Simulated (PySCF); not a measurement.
H6BNO2, singlet, at the geometry of the source list. Base run: PySCF with HF/6-31G.

The PySCF input:
```python
from pyscf import gto, scf, solvent

mol = gto.Mole()
mol.atom = '''
    B    -0.334000   -0.163500    0.492200
    H     0.063600   -1.186200    0.987900
    O    -0.075800    1.037500    1.200200
    H    -0.050300    0.905200    2.142600
    O    -1.574300   -0.213400   -0.172100
    H    -1.860200   -1.105800   -0.356700
    N     0.821800    0.108600   -0.895800
    H     1.461600   -0.647700   -1.100900
    H     1.315800    0.944300   -0.606400
    H     0.231600    0.321000   -1.691200
'''
mol.basis = '6-31g'
mol.charge = 0
mol.spin = 0
mol.verbose = 4
mol.build()

mf = scf.RHF(mol)
mf.kernel()
```

Variants of this job, named by their change:

```tsv
change	ΔE vs base (kJ/mol)	dipole (D)	HOMO-LUMO gap (eV)
base	0.00	4.52	16.51
model = IEF-PCM; solvent = chloroform; r_probe = 0.5	-23.18	4.78	16.95
model = IEF-PCM; solvent = toluene	-34.7	4.79	17.06
model = IEF-PCM; solvent = dichloromethane	-62.1	5.02	17.40
model = ddCOSMO; solvent = chloroform	[?]	4.93	[?]
model = IEF-PCM; solvent = chloroform; vdw_scale = 1.4	-32.1	4.83	17.07
model = IEF-PCM; solvent = chloroform	[?]	4.94	17.29
model = IEF-PCM; solvent = chloroform; vdw_scale = 1.0	[?]	[?]	[?]
model = IEF-PCM; solvent = n-hexane	-26.7	4.73	16.94
model = IEF-PCM; solvent = tetrahydrofuran	-59.7	5.00	17.37
model = IEF-PCM; solvent = chloroform; lebedev_order = 41	-52.3	4.94	17.29
model = IEF-PCM; solvent = chloroform; lebedev_order = 11	-50.0	4.93	17.26
```

Some entries are withheld; supply them.


- model = ddCOSMO; solvent = chloroform, ΔE vs base (kJ/mol): -43.5
- model = ddCOSMO; solvent = chloroform, HOMO-LUMO gap (eV): 17.19
- model = IEF-PCM; solvent = chloroform, ΔE vs base (kJ/mol): -52.2
- model = IEF-PCM; solvent = chloroform; vdw_scale = 1.0, ΔE vs base (kJ/mol): -89.3
- model = IEF-PCM; solvent = chloroform; vdw_scale = 1.0, dipole (D): 5.08
- model = IEF-PCM; solvent = chloroform; vdw_scale = 1.0, HOMO-LUMO gap (eV): 17.55

The base is the gas phase, so ΔE is the electrostatic part of solvation at a fixed geometry, without cavity and dispersion terms.
